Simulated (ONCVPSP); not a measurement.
**Cutoff test, Al, ONCV**

```json
{
 "Element": "Al (Z = 13)",
 "Generator": "ONCVPSP 4.0.1",
 "Type": "optimised norm-conserving Vanderbilt (ONCV)",
 "Functional": "PBEsol",
 "Relativity": "scalar-relativistic",
 "Frozen core": "[Ne]",
 "Valence charge": "3",
 "Reference configuration": "3s2 3p1",
 "Partial waves": "3s: rc 2.10 bohr, ncon 3, nbas 7, qcut 2.9 1/bohr, 2 projectors, debl 2.6 Ha; 3p: rc 2.45 bohr, ncon 4, nbas 8, qcut 3.7 1/bohr, 2 projectors, debl 2.7 Ha; d scattering state at 0.13 Ha: rc 2.15 bohr, ncon 5, nbas 8, qcut 3.9 1/bohr, 2 projectors, debl 2.2 Ha",
 "Local potential": "polynomial inside 1.95 bohr (lpopt 1, dvloc0 6 Ha)",
 "Core correction": "Teter function, fcfact 4.75, rcfact 1.65"
}
```

**Question.** For each optimised wave give the share of its norm inside rc, the residual kinetic energy above qcut (Ha) and the cutoffs (Ha) for errors of 10, 1, 0.1 and 0.01 mHa per electron.

**Answer.**

```csv
wave,norm inside rc,residual KE,10 mHa,1 mHa,0.1 mHa,0.01 mHa
3s,0.370,1.4e-03,2.4,4.8,28.0,48.0
s projector 2,0.145,1.0e-01,9.7,36.2,47.1,84.5
3p,0.284,9.6e-06,1.3,2.0,3.6,7.1
p projector 2,0.155,1.5e-03,4.4,7.1,23.6,42.3
d projector 1,0.071,5.9e-04,2.7,6.6,20.0,42.8
d projector 2,0.195,7.1e-02,11.7,25.8,51.2,60.0
```

The occupied waves need 4.8 Ha and 28 Ha for 1 and 0.1 mHa. The cutoffs count occupied waves only; projector 2 of the s channel, the hardest unoccupied one, needs 36 Ha at the loose tolerance.

Timing: the ONCVPSP run behind this took 2.6 s on one thread (processor not recorded).
